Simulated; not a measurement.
## Reading a saddle point

A first-order saddle point of C2H6F2Si, closed shell, PBE0-D4/def2-TZVP, with one imaginary mode of 911i cm⁻¹:

```xyz
11
angstrom
Si -0.8706 0.6460 -0.2741
C 1.0988 0.0322 -0.2838
C 0.4957 -0.9063 0.5747
H -1.0373 -0.3794 0.9109
F -2.0000 1.6392 -0.8624
F -1.1497 -0.4589 -1.4452
H -0.4157 1.6533 0.7221
H 1.7750 0.7631 0.1362
H 1.2785 -0.2671 -1.3106
H 0.6741 -0.8649 1.6440
H 0.1511 -1.8571 0.1883
```

Basis: def2-TZVPP and def2-QZVPP; cores frozen in the correlated methods. Extrapolation: Hartree–Fock as exp(−7.88 √X), correlation as X^−2.97.

Problem. Which contacts change along the imaginary mode, and what lies on either side? (A judgement: the text doesn't fix the answer.)

Solution. By the calculation: The step is C₂H₆F₂Si (CC[SiH](F)F) → SiH₂F₂ ([F][SiH2][F]) + C₂H₄ (C=C), with the molecules in contact on both sides. Shortening one way: Si1–H4; lengthening the same way: Si1–C2, C3–H4.
```json
{"pair": "Si1–H4", "one side (Å)": "3.04", "saddle (Å)": "1.58", "other side (Å)": "1.47"}
{"pair": "Si1–C2", "one side (Å)": "1.85", "saddle (Å)": "2.06", "other side (Å)": "3.44"}
{"pair": "C3–H4", "one side (Å)": "1.09", "saddle (Å)": "1.66", "other side (Å)": "3.04"}
```

Problem. Which side is lower, and how far does the saddle lie above each? (Judge from chemistry; the value comes from the calculation.)

Solution. By the calculation: The side with Si1–C2, C3–H4 short is lower by 140.7 kJ/mol; the saddle lies 350.2 kJ/mol above it and 209.5 kJ/mol above the other (CCSD(T) at an estimated basis limit (MP2 extrapolated from triple and quadruple zeta, plus CCSD(T) − MP2 in triple zeta); electronic energies).

No T1 diagnostic of these runs exceeds 0.016.

Labels in which every atom is bracketed show which atoms are joined, not bond orders.

For scale, one of the runs: CCSD(T)/def2-TZVPP, 250 basis functions, launched by `dft run in.yaml --threads 8 --pin off --events-out ev --progress --plain --max-ram 19148MiB`. Time: 100 s of wall clock on 8 CPU threads of an Arm Neoverse V1; the host was shared. Peak host memory: 5.6 GiB.
